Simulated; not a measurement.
Calculated with an electronic-structure code (gas phase, PBE0-D4/def2-TZVP geometries, no zero-point term in ΔE). CCSD(T)/CBS adds triple-zeta CCSD(T) − MP2 to the extrapolated MP2 energy (def2 sets, frozen cores). This one scheme is used for every species. Elements past krypton have def2 core potentials. For Ta outer-core shells are correlated without core-valence functions, which leaves a few kJ/mol of doubt a bond. Each species was taken in one conformer, which may not be the lowest.

`[NH2][Ta]([OH])([OH])=[S]` + CH₄ → `[CH3][Ta]([OH])([OH])=[S]` + NH₃  (formal exchange of groups at a Ta–N bond)

`[NH2][Ta]([OH])([OH])=[S]`:

Z-matrix (Å, degrees):
```
Ta
O 1 1.899
O 1 1.899 2 106.9
N 1 1.969 2 109.4 3 -118.3
S 1 2.168 2 112.2 3 123.5
H 2 0.958 1 130.9 3 -128.4
H 3 0.957 1 130.9 2 128.4
H 4 1.010 1 124.0 2 58.4
H 4 1.008 1 125.3 2 -121.7
```

CH₄:

Z-matrix (Å, degrees):
```
C
H 1 1.090
H 1 1.090 2 109.5
H 1 1.090 2 109.5 3 -120.0
H 1 1.090 2 109.5 3 120.0
```

`[CH3][Ta]([OH])([OH])=[S]`:

```xyz
10

C     1.492   -0.325    0.204
Ta   -0.604    0.004   -0.127
O    -1.352    0.431    1.556
O    -0.735    1.432   -1.358
S    -1.366   -1.858   -0.927
H     1.653   -1.145    0.910
H     2.000   -0.582   -0.729
H     1.950    0.584    0.613
H    -1.983   -0.023    2.116
H    -1.056    1.480   -2.259
```

NH₃:

Z-matrix (Å, degrees):
```
N
H 1 1.013
H 1 1.013 2 107.1
H 1 1.013 2 107.1 3 -114.5
```

```json
{"species": "`[NH2][Ta]([OH])([OH])=[S]`", "CCSD(T)/CBS(def2) energy (Eh)": "-662.33390"}
{"species": "CH₄", "CCSD(T)/CBS(def2) energy (Eh)": "-40.46206"}
{"species": "`[CH3][Ta]([OH])([OH])=[S]`", "CCSD(T)/CBS(def2) energy (Eh)": "-646.24982"}
{"species": "NH₃", "CCSD(T)/CBS(def2) energy (Eh)": "-56.50880"}
```

(1) Work out ΔE.

Largest T1 diagnostic among the species: 0.020, so the coupled-cluster value is less sure than usual.

Answers

(1) ΔE = (-646.24982) + (-56.50880) − (-662.33390) − (-40.46206) = 0.03734 Eh = +23.4 kcal/mol.

Leaving LDA and LC-ωPBE aside and taking each functional with its dispersion term where it has one, the values, not all of them listed here, spread over 1.8 kcal/mol, from HSE06-D4 to CAM-B3LYP-D4. In def2-TZVPP, CCSD(T) changes the Hartree–Fock value by −2.0 kcal/mol (the triples alone add −0.0 kcal/mol) and MP2 changes it by −1.6 kcal/mol.

Wall times of runs on species here (4 to 10 atoms): PBE0-D4/def2-TZVPP single point (4 runs), 0.25 to 5.5 s each on 2 to 4 threads; B3LYP-D4/def2-TZVPP single point (4 runs), 0.4 to 8 s each on 2 to 4 threads; CCSD(T)/def2-TZVPP single point (4 runs), 0.55 s to 6.5 min each on 2 to 4 threads, plus one NVIDIA H100 GPU for one of the runs; PBE0-D4/def2-TZVP vibrational analysis (4 runs), 1.7 s to 2.9 min each on 2 to 4 threads, plus one NVIDIA H100 GPU for one of the runs. The processor was AMD EPYC 7R13 (where recorded). Some hosts and some GPUs were shared, and the program was a development build.
